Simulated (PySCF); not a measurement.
# (Me)3Zr-O-SiH3: computed shieldings and shifts

(Me)3Zr-O-SiH3, C3H12OSiZr, point group C1.

Geometry:
| atom | x (Å) | y (Å) | z (Å) |
| --- | --- | --- | --- |
| Zr1 | 0.060 | 0.182 | -0.330 |
| C2 | 0.974 | -1.228 | -1.783 |
| C3 | -1.844 | 0.931 | -1.197 |
| C4 | 1.435 | 1.907 | -0.091 |
| O5 | -0.248 | -0.700 | 1.367 |
| Si6 | -0.530 | -1.462 | 2.816 |
| H7 | 2.055 | -1.366 | -1.596 |
| H8 | 0.867 | -0.829 | -2.810 |
| H9 | 0.506 | -2.228 | -1.769 |
| H10 | -2.153 | 1.887 | -0.735 |
| H11 | -2.684 | 0.223 | -1.082 |
| H12 | -1.715 | 1.116 | -2.280 |
| H13 | 1.177 | 2.690 | -0.830 |
| H14 | 1.410 | 2.376 | 0.909 |
| H15 | 2.480 | 1.602 | -0.288 |
| H16 | 0.762 | -1.920 | 3.409 |
| H17 | -1.195 | -0.519 | 3.764 |
| H18 | -1.415 | -2.646 | 2.603 |

GIAO calculations in PySCF on the PBE0-D3(BJ)/def2-SVP structure: isolated species, scalar relativity only through the core potential, equivalent atoms averaged; basis pcSseg-1 (def2-TZVP on Zr).

Question: Give the isotropic shieldings (ppm) with PBE0, wB97X-D.

Answer: 
```csv
atoms,environment,PBE0,wB97X-D
Si6,"silicon bonded to O, 3 H",389.0,391.2
O5,"oxygen bonded to Si, Zr",80.6,91.6
C2/C3/C4,"carbon bonded to Zr, 3 H",146.4,148.3
H16/H17/H18,hydrogen on a silicon bonded to O,26.06,26.30
H7/H8/H9/H10/H11/H12/H13/H14/H15,hydrogen on a carbon bonded to Zr,30.53,30.70
HOMO–LUMO gap (eV),–,6.60,10.27
```

Question: And the chemical shifts, against references computed in the same way?

Answer: 
```json
{"atoms": "Si6", "nucleus, reference": "29Si, TMS", "PBE0": "-37.0", "wB97X-D": "-38.2"}
{"atoms": "O5", "nucleus, reference": "17O, H2O", "PBE0": "253.9", "wB97X-D": "241.6"}
{"atoms": "C2/C3/C4", "nucleus, reference": "13C, TMS", "PBE0": "38.0", "wB97X-D": "36.2"}
{"atoms": "H16/H17/H18", "nucleus, reference": "1H, TMS", "PBE0": "5.20", "wB97X-D": "5.08"}
{"atoms": "H7/H8/H9/H10/H11/H12/H13/H14/H15", "nucleus, reference": "1H, TMS", "PBE0": "0.74", "wB97X-D": "0.68"}
```

Question: Which part of the shielding of Si6 depends on the functional?

Answer: Diamagnetic: PBE0 878, wB97X-D 878 ppm; paramagnetic: PBE0 -490, wB97X-D -487 ppm. The diamagnetic part, set mainly by inner electrons, hardly moves; the paramagnetic part goes with low-lying magnetically allowed excitations and carries the spread.

Zr is described by an effective core potential, so it has no shielding of its own here; spin–orbit effects on the atoms bonded to it, which can be large, are absent, and the values of these neighbours are rough. Unscaled 17O shifts of doubly bonded oxygen tend to come out too high, by tens of ppm or more. Experimental scales use liquid or dissolved standards, which lie at an offset from isolated H2O (liquid H2O: subtract about 36 ppm).

Wall time of the runs with 18 atoms in the input: PBE0/pcSseg-1 Zr:def2-TZVP NMR shielding, 35 s; wB97X-D/pcSseg-1 Zr:def2-TZVP NMR shielding, 41 s. They ran on one thread of Arm Neoverse V2. This isn't a like-for-like benchmark. The hosts were shared, so the times are rough.
